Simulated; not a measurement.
# Relative stability

Two relaxed structures of C$_{2}$H$_{4}$BS (charge -1), closed shell (PBE0-D4/def2-TZVPD; forces vanish, vibrations not checked).

A:

C1  (-2.330, -0.506, -0.450)
B2  (-1.045, -0.785, -0.319)
S3  (0.700, -1.172, -0.142)
C4  (1.401, 0.444, 0.300)
H5  (-3.373, -0.286, -0.558)
H6  (1.211, 1.170, -0.493)
H7  (2.480, 0.325, 0.435)
H8  (0.956, 0.810, 1.227)
(Å)

B:

```csv
atom,x (Å),y (Å),z (Å)
C1,-2.2818,-0.5664,-0.4555
B2,1.4091,0.5287,0.3187
S3,0.5235,-1.1684,-0.1668
C4,-1.0957,-0.7973,-0.3285
H5,-3.3153,-0.3459,-0.5622
H6,1.2499,1.3250,-0.5892
H7,2.5726,0.1639,0.4144
H8,0.9585,0.9129,1.3832
```

Program: an electronic-structure code. Basis: def2-TZVPPD. Cores are frozen in the correlated methods. B3LYP uses VWN-RPA correlation.

(1) Which structure is lower at CCSD(T), and by how much? (Judge from chemistry; the value comes from the calculation.)

The T1 diagnostic stays at or below 0.015.

Results:

(1) By the calculation: B, by 55.0 kJ/mol (electronic energy, against the other). By their contacts, A is C₂H₄BS ([CH][B][S][CH3]), total charge -1 and B is C₂H₄BS ([BH3][S][C][CH]), total charge -1.

All methods give the same order:

```csv
method,E(B) − E(A) (kJ/mol)
PBE-D4,-55.3
r2SCAN-D4,-58.8
PBE0-D4,-54.7
B3LYP-D4,-61.0
wB97M-V,-59.6
HF,-69.9
MP2,-54.8
CCSD,-57.5
CCSD(T),-55.0
```

Labels in which every atom is bracketed show which atoms are joined, not bond orders.

For scale, one of the runs: CCSD(T)/def2-TZVPPD, 230 basis functions, launched by `dft run in.yaml --threads 2 --pin off --events-out ev --progress --plain --max-ram 4352MiB`. Time: 36 s of wall clock on 2 CPU threads of an AMD EPYC 9R45; the host was shared. Peak host memory: 3.8 GiB.
